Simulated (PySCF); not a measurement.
An unknown gives this computed stick spectrum. Method used: TDDFT wB97X-D/def2-SVPD, vertical, gas phase, core orbitals frozen in the response in PySCF 2.14.0, density-fitted response routines. Geometries: PBE0-D3(BJ)/def2-SVP, one conformer each.

| state | λ (nm) | f |
| --- | --- | --- |
| S1 | 211.5 | 0.0005 |
| S2 | 195.9 | 0.0040 |
| S3 | 185.3 | 0.0037 |
| S4 | 166.9 | 0.037 |
| S5 | 162.0 | 0.013 |
| S6 | 161.3 | 0.035 |
| S7 | 156.5 | 0.0049 |
| S8 | 152.7 | 0.0065 |
| S9 | 149.5 | 0.015 |
| S10 | 147.4 | 0.0084 |

Triplets computed (Tamm–Dancoff): 5.40, 5.85, 6.59, 7.34 eV.

Orbital energies (eV): HOMO-3 -10.79, HOMO-2 -10.50, HOMO-1 -10.01, HOMO -9.33, LUMO 1.33, LUMO+1 2.17, LUMO+2 2.63.

Question: Which structure fits?
A. `COC[C@H]1BCCC1`
B. `CC(C)OB(Cl)Cl`
C. `[BH3-][N+](C)(C)C/C=N/C`

Answer: A. Its S1 lies at 5.86 eV; the nearest of the others has S1 at 5.02 eV. S1 is HOMO-1→LUMO (77%), HOMO→LUMO (19%). Löwdin shares by element: HOMO oxygen 52%, carbon 20% or more, hydrogen 6% or more (atoms not listed hold the other 23%); LUMO boron 46%, carbon 24% or more, hydrogen 10% or more (atoms not listed hold the other 21%). At the same level the other candidates give, for their lowest levels:
- `[BH3-][N+](C)(C)C/C=N/C`: 247 nm (f 0.001); 179 nm (f 0.035); 172 nm (f 0.003); 163 nm (f 0.199); 158 nm (f 0.266); T1 4.27 eV; HOMO -9.39, LUMO 1.18 eV
- `CC(C)OB(Cl)Cl`: 173 nm (f 0.000); 156 nm (f 0.118); 155 nm (f 0.006); 153 nm (f 0.063); 151 nm (f 0.110); T1 6.97 eV; HOMO -10.78, LUMO 1.55 eV

Run times: 3 timed runs behind this (TDDFT wB97X-D/def2-SVPD; inputs of 14 to 23 atoms) needed 51 s to 25 min of wall time each, on one thread of various Arm Neoverse and Intel Xeon processors. The hosts were shared with other jobs.
